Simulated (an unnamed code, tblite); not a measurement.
Species of one formula, C₁₅H₁₅Cl₃MoN₃ (quartet), each relaxed with PBE-D4/def2-SVP in the unnamed code.

In the def2 sets Mo takes a core potential; there is no spin–orbit coupling. The xTB rows come from tblite. Single mean-field runs in def2-SVP, def2-TZVP are fitted with def2-universal-jkfit.

Run but left out: HF/STO-3G, HF/def2-SVP, MP2/def2-SVP (A: ⟨S²⟩ 5.31 to 6.73, where a pure state has 3.75).

Other spin states weren't relaxed.

A: mer-MoCl3(py)3 (C15H15Cl3MoN3)

```xyz
37

C     0.753    1.993    0.256
C     0.498    3.335    0.543
C    -0.822    3.746    0.788
C    -1.840    2.780    0.743
C    -1.509    1.452    0.467
C     1.532   -0.541    2.558
C     2.519   -0.490    3.545
C     3.814   -0.935    3.238
C     4.068   -1.419    1.946
C     3.035   -1.434    1.006
C    -1.394   -0.081   -2.690
C    -2.398   -0.055   -3.661
C    -3.376   -1.061   -3.658
C    -3.306   -2.061   -2.677
C    -2.278   -2.021   -1.731
Cl   -1.418   -1.629    1.457
Cl    1.825   -0.223   -1.845
Cl    0.728   -3.321   -0.699
Mo    0.230   -1.051   -0.221
N    -0.231    1.055    0.221
N     1.784   -0.997    1.305
N    -1.336   -1.042   -1.734
H     1.762    1.630    0.008
H     1.333    4.050    0.563
H    -1.053    4.799    1.010
H    -2.891    3.046    0.929
H    -2.262    0.649    0.471
H     0.490   -0.245    2.755
H     2.264   -0.112    4.546
H     4.611   -0.911    3.996
H     5.063   -1.789    1.658
H     3.179   -1.797   -0.022
H    -0.578    0.658   -2.670
H    -2.400    0.745   -4.415
H    -4.176   -1.070   -4.413
H    -4.042   -2.878   -2.637
H    -2.179   -2.775   -0.937
```

B: fac-MoCl3(py)3 (C15H15Cl3MoN3)

```csv
atom,x (Å),y (Å),z (Å)
C1,1.115,2.717,1.456
C2,0.845,3.219,2.732
C3,0.011,2.497,3.599
C4,-0.523,1.281,3.145
C5,-0.206,0.843,1.857
C6,0.941,-2.237,-1.051
C7,1.055,-3.557,-0.609
C8,1.627,-3.815,0.647
C9,2.085,-2.726,1.405
C10,1.940,-1.432,0.901
C11,-1.447,1.074,-2.706
C12,-2.727,0.817,-3.204
C13,-3.546,-0.122,-2.559
C14,-3.038,-0.776,-1.426
C15,-1.747,-0.466,-0.989
Cl16,1.695,0.084,-3.209
Cl17,0.793,3.145,-1.710
Cl18,3.403,1.230,-0.336
Mo19,1.150,0.877,-1.029
N20,0.593,1.540,1.012
N21,1.356,-1.179,-0.302
N22,-0.954,0.447,-1.602
H23,1.756,3.251,0.741
H24,1.295,4.176,3.034
H25,-0.217,2.871,4.608
H26,-1.180,0.668,3.779
H27,-0.601,-0.112,1.483
H28,0.545,-1.984,-2.046
H29,0.705,-4.372,-1.258
H30,1.730,-4.845,1.019
H31,2.568,-2.871,2.383
H32,2.327,-0.552,1.436
H33,-0.776,1.811,-3.171
H34,-3.069,1.356,-4.099
H35,-4.558,-0.342,-2.932
H36,-3.627,-1.528,-0.881
H37,-1.318,-0.988,-0.121
```

**Question.** Estimate their order by electronic energy at PBE0-D4/def2-TZVP, counted from the lowest.

**Answer.** A (0.0) < B (11.4), in kcal/mol.

**Question.** Do the other levels pick the same lowest one?

**Answer.** All that were run do. Energies above each level's lowest (kcal/mol):

```csv
level,A,B
GFN1-xTB,0.0,5.4
GFN2-xTB,0.0,5.9
PBE-D4/def2-SVP,0.0,9.7
PBE-D4/def2-TZVP,0.0,9.4
revPBE-D4/def2-TZVP,0.0,9.3
r2SCAN-D4/def2-TZVP,0.0,10.5
PBE0-D4/def2-SVP,0.0,12.0
PBE0-D4/def2-TZVP,0.0,11.4
```
Point groups (tolerance 0.1 Å): A C2, B not assigned. A and B have the same bonds, so they are conformers or stereoisomers.

Wall times with 37 atoms in the input: PBE-D4/def2-SVP single point in the unnamed code (2 runs), 3.3 to 5.5 s each on one NVIDIA H100 GPU, with 4 threads; PBE0-D4/def2-SVP single point in the unnamed code (2 runs), 3.9 to 6.5 s each on one NVIDIA H100 GPU, with 4 threads; revPBE-D4/def2-TZVP single point in the unnamed code (2 runs), 6.5 to 7 s each on one NVIDIA H100 GPU, with 4 threads; PBE0-D4/def2-TZVP single point in the unnamed code (2 runs), 8.5 to 11 s each on one NVIDIA H100 GPU, with 4 threads; PBE-D4/def2-TZVP single point in the unnamed code (2 runs), 9.5 to 13 s each on one NVIDIA H100 GPU, with 4 threads; r2SCAN-D4/def2-TZVP single point in the unnamed code (2 runs), 11 to 12 s each on one NVIDIA H100 GPU, with 4 threads. They ran on 4 threads of AMD EPYC 7R13, plus one NVIDIA H100 GPU. The hosts and some GPUs were shared, so the times are rough. The unnamed code was a development build.
